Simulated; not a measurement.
Born–Oppenheimer molecular dynamics of CH$_{5}$AlF$_{2}$ (9 atoms, charge 0, multiplicity 1). It starts at the highest image of a converged band. Of that band: Neighbouring images differ by up to 1.3 eV, so the band resolves the path poorly. A vibrational analysis at the climbing image gives one clearly imaginary mode, 927i cm⁻¹, and a faint second one (28i cm⁻¹) that may be numerical noise or a soft torsion: probably a first-order saddle point.

Theory: RKS BHLYP-D4/def2-SVPD.

```json
{"ensemble": "NVE (velocity Verlet)", "time step": "0.5 fs", "steps asked": "200", "starting velocities drawn for": "300 K", "seed": "7050"}
```

Frames 0.5 fs apart, positions in Å.

Velocities at 50 fs (Å/ps):

```
Al -2.69 12.54 0.62
F -1.48 2.06 7.19
F 5.11 -7.41 -2.41
C -4.03 -5.83 -4.05
H 15.77 -1.47 8.82
H -0.99 -19.33 -17.61
H 0.93 -20.80 13.01
H 13.04 -54.75 -16.09
H 22.92 -69.02 -46.47
```

```xyz
9
Properties=species:S:1:pos:R:3 time_fs=50 energy_less_start_eV=-0.795 T=1179
Al -0.043 -0.148 -0.067
F -0.128 0.146 1.760
F 1.465 -0.033 -0.740
C -1.677 -0.116 -0.925
H -2.482 -0.597 -0.311
H -1.982 0.863 -1.218
H -1.661 -0.777 -1.813
H 1.169 -3.968 -0.205
H 0.872 -4.423 0.332
9
Properties=species:S:1:pos:R:3 time_fs=50.5 energy_less_start_eV=-0.799 T=1184
Al -0.044 -0.142 -0.067
F -0.128 0.147 1.763
F 1.468 -0.036 -0.741
C -1.679 -0.119 -0.927
H -2.473 -0.597 -0.307
H -1.982 0.854 -1.227
H -1.660 -0.787 -1.806
H 1.176 -3.996 -0.213
H 0.884 -4.457 0.308
9
Properties=species:S:1:pos:R:3 time_fs=51 energy_less_start_eV=-0.807 T=1192
Al -0.045 -0.135 -0.066
F -0.129 0.148 1.766
F 1.470 -0.040 -0.742
C -1.681 -0.123 -0.929
H -2.463 -0.595 -0.303
H -1.984 0.848 -1.237
H -1.659 -0.795 -1.800
H 1.182 -4.024 -0.221
H 0.896 -4.491 0.284
9
Properties=species:S:1:pos:R:3 time_fs=51.5 energy_less_start_eV=-0.818 T=1204
Al -0.046 -0.129 -0.065
F -0.130 0.149 1.768
F 1.473 -0.044 -0.743
C -1.684 -0.127 -0.932
H -2.452 -0.592 -0.299
H -1.987 0.844 -1.248
H -1.658 -0.803 -1.794
H 1.189 -4.051 -0.229
H 0.907 -4.526 0.261
9
Properties=species:S:1:pos:R:3 time_fs=52 energy_less_start_eV=-0.831 T=1219
Al -0.047 -0.122 -0.063
F -0.130 0.150 1.770
F 1.475 -0.048 -0.744
C -1.687 -0.131 -0.934
H -2.442 -0.588 -0.294
H -1.990 0.842 -1.259
H -1.657 -0.810 -1.788
H 1.196 -4.077 -0.238
H 0.918 -4.561 0.239
9
Properties=species:S:1:pos:R:3 time_fs=52.5 energy_less_start_eV=-0.846 T=1236
Al -0.048 -0.115 -0.061
F -0.131 0.150 1.772
F 1.478 -0.052 -0.745
C -1.690 -0.136 -0.936
H -2.431 -0.583 -0.290
H -1.995 0.842 -1.271
H -1.655 -0.816 -1.784
H 1.204 -4.103 -0.248
H 0.928 -4.597 0.218
9
Properties=species:S:1:pos:R:3 time_fs=53 energy_less_start_eV=-0.863 T=1254
Al -0.049 -0.108 -0.059
F -0.131 0.151 1.773
F 1.480 -0.055 -0.747
C -1.693 -0.141 -0.939
H -2.422 -0.577 -0.284
H -2.000 0.842 -1.283
H -1.654 -0.822 -1.780
H 1.213 -4.127 -0.260
H 0.937 -4.635 0.198
9
Properties=species:S:1:pos:R:3 time_fs=53.5 energy_less_start_eV=-0.878 T=1271
Al -0.050 -0.102 -0.056
F -0.132 0.151 1.774
F 1.482 -0.059 -0.748
C -1.696 -0.146 -0.941
H -2.414 -0.571 -0.277
H -2.005 0.843 -1.295
H -1.652 -0.828 -1.778
H 1.222 -4.149 -0.272
H 0.946 -4.674 0.179
9
Properties=species:S:1:pos:R:3 time_fs=54 energy_less_start_eV=-0.892 T=1286
Al -0.050 -0.095 -0.053
F -0.132 0.152 1.774
F 1.484 -0.063 -0.749
C -1.699 -0.151 -0.944
H -2.408 -0.565 -0.268
H -2.010 0.844 -1.307
H -1.650 -0.834 -1.777
H 1.232 -4.172 -0.285
H 0.954 -4.713 0.161
9
Properties=species:S:1:pos:R:3 time_fs=54.5 energy_less_start_eV=-0.906 T=1302
Al -0.051 -0.087 -0.050
F -0.133 0.152 1.774
F 1.486 -0.067 -0.750
C -1.702 -0.156 -0.947
H -2.405 -0.560 -0.257
H -2.016 0.844 -1.318
H -1.648 -0.841 -1.778
H 1.241 -4.194 -0.298
H 0.963 -4.752 0.142
9
Properties=species:S:1:pos:R:3 time_fs=55 energy_less_start_eV=-0.921 T=1319
Al -0.051 -0.080 -0.046
F -0.133 0.152 1.774
F 1.488 -0.071 -0.750
C -1.704 -0.161 -0.950
H -2.403 -0.554 -0.245
H -2.021 0.842 -1.329
H -1.646 -0.848 -1.780
H 1.250 -4.218 -0.310
H 0.971 -4.790 0.123
9
Properties=species:S:1:pos:R:3 time_fs=55.5 energy_less_start_eV=-0.940 T=1339
Al -0.052 -0.073 -0.042
F -0.133 0.152 1.773
F 1.490 -0.075 -0.751
C -1.707 -0.166 -0.954
H -2.404 -0.549 -0.232
H -2.026 0.838 -1.339
H -1.645 -0.856 -1.783
H 1.259 -4.242 -0.322
H 0.981 -4.827 0.103
```

Of the whole run (100 fs, mean temperature of the second half 1230 K): The conserved energy stayed within 0.16 meV per atom of its start (net change 0.03 meV per atom), so the integration is sound. The kinetic energy rose, since the run started high on the potential surface and went downhill. It ends in pieces (CH3AlF2 + H2), so much of that is their flight and rotation, not heat. A run of 0.1 ps of so small a system gives no equilibrium averages. The orbitals stay closed-shell, which can raise the energy where a bond breaks towards radicals; this wasn't checked here.

The run took 6.8 min on 4 threads of Intel(R) Xeon(R) Platinum 8259CL CPU @ 2.50GHz (Skylake/Cascade Lake), on a shared host, peak memory 0.33 GiB.
